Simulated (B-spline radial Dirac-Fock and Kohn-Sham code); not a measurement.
Photoemission from At⁺ at 1280 eV, detector at θ = 30°, φ = 0°

System: At⁺ in the configuration [Xe] 4f14 5d10 6s2 6p4. Method: Dirac-Hartree-Slater photoionisation with a Latter tail; cross sections with all multipoles, angular parameters from the dipole term and its interference with E2. Computed with a B-spline atomic structure program. Thresholds are orbital energies of the model. For linearly polarised light dσ/dΩ = σ/(4π) [1 + β P₂(cos θ) + (δ + γ cos²θ) sin θ cos φ], with θ from the polarisation vector and φ the angle between the beam and the projection of the electron momentum on the plane normal to the polarisation. The dipole factor is 1 + βP₂ and the non-dipole term is the rest of the bracket. Open shells are filled statistically over j.

```csv
subshell,threshold (eV),σ (kb),β,γ,δ,dipole factor,non-dipole term,dσ/dΩ (kb/sr)
4s,1031.1,31.6,1.67,0.84,0.004,2.047,+0.317,5.95
4p1/2,900.4,30.4,0.84,0.42,0.099,1.524,+0.205,4.19
4p3/2,751.0,112,1.00,0.36,0.054,1.624,+0.160,15.9
4d3/2,536.3,161,0.77,0.14,0.027,1.479,+0.066,19.8
4d5/2,508.2,242,0.99,0.11,0.019,1.620,+0.052,32.2
4f5/2,226.9,269,0.95,0.08,0.059,1.596,+0.058,35.4
4f7/2,220.1,343,0.97,0.08,0.060,1.604,+0.061,45.5
5s,205.6,10.3,1.78,0.56,0.000,2.111,+0.210,1.90
5p1/2,158.1,9.48,1.46,0.48,0.002,1.911,+0.181,1.58
5p3/2,127.0,27.2,1.39,0.29,0.003,1.870,+0.110,4.28
5d3/2,58.28,25.7,1.11,0.04,-0.001,1.696,+0.015,3.50
5d5/2,54.05,37.4,1.27,0.01,0.001,1.794,+0.005,5.35
6s,31.60,1.80,1.79,0.52,0.000,2.121,+0.193,0.332
6p1/2,20.18,0.856,1.51,0.44,-0.003,1.945,+0.164,0.144
6p3/2,16.42,2.15,1.43,0.26,0.000,1.896,+0.099,0.341
```
